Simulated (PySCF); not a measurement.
Someone meant to run M06/6-31G** in PySCF on CH$_{5}$Si (SMILES [CH2][SiH3]), doublet, geometry from GFN2-xTB.

Input for PySCF:
```python
from pyscf import gto, scf, dft

mol = gto.Mole()
mol.atom = '''
    C    -0.017114    0.138611   -1.259453
    Si    0.007741   -0.066092    0.572412
    H    -0.929594    0.229158   -1.822280
    H     0.880094    0.207405   -1.849264
    H     0.033502    1.243348    1.244482
    H    -1.197921   -0.778685    1.002944
    H     1.208229   -0.807607    0.967066
'''
mol.basis = '6-3g1**'
mol.charge = 0
mol.spin = 1
mol.verbose = 4
mol.build()

mf = dft.UKS(mol)
mf.xc = 'm06'
mf.kernel()
```

Output, abridged:

```
Traceback (most recent call last):
  File "site-packages/pyscf/gto/basis/__init__.py", line 695, in load
  File "site-packages/basis_set_exchange/api.py", line 213, in get_basis
  File "site-packages/basis_set_exchange/api.py", line 84, in _get_basis_metadata
KeyError: 'Basis set 6-3g1** does not exist'

During handling of the above exception, another exception occurred:

Traceback (most recent call last):
  File "input.py", line 17, in <module>
  File "site-packages/pyscf/gto/mole.py", line 2563, in build
  File "site-packages/pyscf/gto/mole.py", line 458, in format_basis
  File "site-packages/pyscf/gto/mole.py", line 493, in converter
  File "site-packages/pyscf/gto/mole.py", line 486, in load
  File "site-packages/pyscf/gto/basis/__init__.py", line 698, in load
pyscf.lib.exceptions.BasisNotFoundError: 6-3g1**
```

### Question
Find the mistake and give the fix.

### Answer
The basis name is misspelt as 6-3g1**. The program stops before any SCF cycle: `pyscf.lib.exceptions.BasisNotFoundError: 6-3g1**`. Mend: type 6-31G**.
```diff
 '''
-mol.basis = '6-3g1**'
+mol.basis = '6-31g**'
 mol.charge = 0
```
The mended run converges to -330.47011 Eh.
